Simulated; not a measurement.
Trial structure: [InCl2]+, start shape: bent 150.

```xyz
3

In     0.0000     0.0000    -0.4384
Cl     2.4541     0.0000     0.2192
Cl    -2.4541     0.0000     0.2192
```
Charge +1, spin multiplicity 1.

Level of theory: PBE/def2-TZVP with def2 ECPs, restricted as run.

After 6 energy evaluations the energy has fallen by 27.2 kcal/mol and the intended bonds are there, in a shape that is linear. The end point (D∞h): minimum.

Final distances In1–Cl2 2.224 Å, In1–Cl3 2.224 Å; angles at In1 180°.

Bonds are judged by distance (1.2 times the sum of covalent radii, 1.32 for bridging hydrogen, 1.5 where pieces are held stiffly; atoms across a flat four-ring of two O, N, S or halogen bridges, and doubly bridged s-block atoms, are not joined).
